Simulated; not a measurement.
Values are calculated unless marked as measured or tabulated.
Sg3+, 103 electrons, occupied as [Rn] 5f14 6d3. Code: a radial shooting solver on a logarithmic mesh with Libxc functionals. Model: scalar-relativistic Kohn-Sham, PBE, spin-polarised, spherical densities, point nucleus; open shells are filled with parallel spins first (spin-orbit coupling, left out, can overturn this in heavy ions).

Unscreened Slater integrals over Kohn-Sham orbitals (hartree). They are taken over the spin-up orbitals. Empty in this configuration: 7s.

F0(6d,6d): 0.45791
F2(6d,6d): 0.24651
F4(6d,6d): 0.16527
F0(6d,5f): 0.56884
F2(6d,5f): 0.17058
F4(6d,5f): 0.085782
G1(6d,5f): 0.070445
G3(6d,5f): 0.058691
G5(6d,5f): 0.045968
F0(6d,6p): 0.52734
F2(6d,6p): 0.25639
G1(6d,6p): 0.28389
G3(6d,6p): 0.17871
F0(6d,6s): 0.55387
G2(6d,6s): 0.12943
F0(6d,7s): 0.39177
G2(6d,7s): 0.14741
F0(5f,5f): 1.0500
F2(5f,5f): 0.52808
F4(5f,5f): 0.34850
F6(5f,5f): 0.25746
F0(5f,6p): 0.76807
F2(5f,6p): 0.31774
G2(5f,6p): 0.17521
G4(5f,6p): 0.13448
F0(5f,6s): 0.90853
G3(5f,6s): 0.25890
F0(5f,7s): 0.44921
G3(5f,7s): 0.024266
F0(6p,6p): 0.66050
F2(6p,6p): 0.36246
F0(6p,6s): 0.72752
G1(6p,6s): 0.43216
F0(6p,7s): 0.42564
G1(6p,7s): 0.054326
F0(6s,6s): 0.83299
F0(6s,7s): 0.43910
G0(6s,7s): 0.020461
F0(7s,7s): 0.35563

Derived for the open shells (J is the average intra-shell exchange parameter used in DFT+U). 6d: Racah B = F2/49 - 5 F4/441 = 0.003157 hartree, C = 35 F4/441 = 0.01312 hartree, C/B = 4.15, F4/F2 = 0.670, J = (F2 + F4)/14 = 0.02941 hartree.

Run time: the run behind this took 0.56 s of wall time on one thread of Arm Neoverse N1. The host was shared with other jobs.
